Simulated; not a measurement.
Values are calculated unless marked as measured or tabulated.
Numerical settings for neutral mendelevium, [Rn] 5f13 7s2. Level of theory: Dirac Kohn-Sham, PBE, spin-unpolarised, spherical densities, finite nucleus; open shells fill j = l - 1/2 first; Fermi nuclear charge, rms radius 5.89 fm (estimated from 0.836 A^(1/3) + 0.57 fm) (a radial shooting solver on a logarithmic mesh with Libxc functionals). The defaults (mesh step 0.008 in ln r, mesh end at 40 bohr or more with all orbitals vanishing there, Anderson mixing 0.5 over 9 steps, residual threshold near 1e-9 with the energy settled to 1e-9 hartree or 1e-11 of itself, here a cap of 85 iterations) give E = -35811.176 hartree and 7s1/2 at -4.094 eV in 16 iterations. Run on one thread of a shared host, so times are rough (Arm Neoverse V2): 0.2 s of CPU time, 0.2 s wall, 16 iterations on 2440 mesh points. One setting is changed at a time: mesh step in ln r 0.2; mesh step in ln r 0.02; mesh step in ln r 0.003; mesh end (bohr) 8; mesh end (bohr) 1; residual threshold 1e-05; residual threshold 0.01; mixing 1.5; linear mixing, mixing 1; linear mixing, mixing 0.2; mixing history 20; iteration cap 2. Which runs fail to converge, and which converge to a wrong energy?

Answer. Not converged within the cap: mesh step in ln r 0.2; linear mixing, mixing 1; linear mixing, mixing 0.2; iteration cap 2. Settled on a wrong energy, with an occupied level pushed above zero by the early mesh end: mesh end (bohr) 1 (+479 hartree). Apart from these: settings that end as converged yet miss the energy by more than 1 mhartree: mesh end (bohr) 8 (+0.0114 hartree).
